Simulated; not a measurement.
PBE against PBE0 for Zn(Et)(OH) (SMILES C[CH2][Zn][OH]), multiplicity 1. Each level is taken at its own relaxed geometries (where no basis is named, def2-TZVP; DFT functionals carry a dispersion term only where D3 is named).

The structure compared is the lowest at PBE0 among those that both levels reach and that pass the checks made (modes over 15 cm⁻¹, clear bonding, no singlet with degenerate open orbitals and, where defined, T1 under 0.022 for singlets or 0.03 for open shells and <S²> within 0.1 of the pure value). Its geometry at PBE0:

```xyz
10

Zn     0.7472     0.4016     1.1701
C      0.2866    -0.6799    -0.3666
C     -1.0013    -0.2867    -1.0874
H      0.2273    -1.7180    -0.0230
H      1.1345    -0.6444    -1.0583
H     -0.9593     0.7349    -1.4736
H     -1.8728    -0.3448    -0.4307
H     -1.1981    -0.9443    -1.9409
O      1.1363     1.3008     2.6589
H      1.4993     2.1809     2.5516
```
Charge 0, spin multiplicity 1.

```
quantity                                 PBE   PBE0  PBE − PBE0
-------------------------------------  -----  -----  ----------
mean C–C bond (Å)                      1.535  1.527      +0.008
mean C–H bond (Å)                      1.101  1.094      +0.007
mean C–Zn bond (Å)                     1.940  1.935      +0.005
mean O–H bond (Å)                      0.971  0.958      +0.013
mean O–Zn bond (Å)                     1.798  1.782      +0.015
highest mode (cm⁻¹)                     3741   3918        -177
harmonic zero-point energy (kcal/mol)  47.06  48.46       -1.41
```

The ab initio and DFT runs are restricted. Only some starts were tried; other isomers or loose complexes may lie lower. Modes are matched by rank, not by symmetry. 

PBE0 is itself an approximate functional, so these are differences between two approximations. Differences are taken before rounding.
Like structures have the same bonds, angles within 12° and torsions within 30°; open shells and d-metal species must also agree within 0.045 Å and 12 % in the top mode, and such a diatomic may not be both longer by over 0.015 Å and stiffer by over 3 % at one level, to screen out the grossest mismatches of electronic state.
Bonds are judged by distance (1.2 times the sum of covalent radii, 1.32 for bridging hydrogen, 1.5 where pieces are held stiffly; atoms across a flat four-ring of two O, N, S or halogen bridges, and doubly bridged s-block atoms, are not joined).
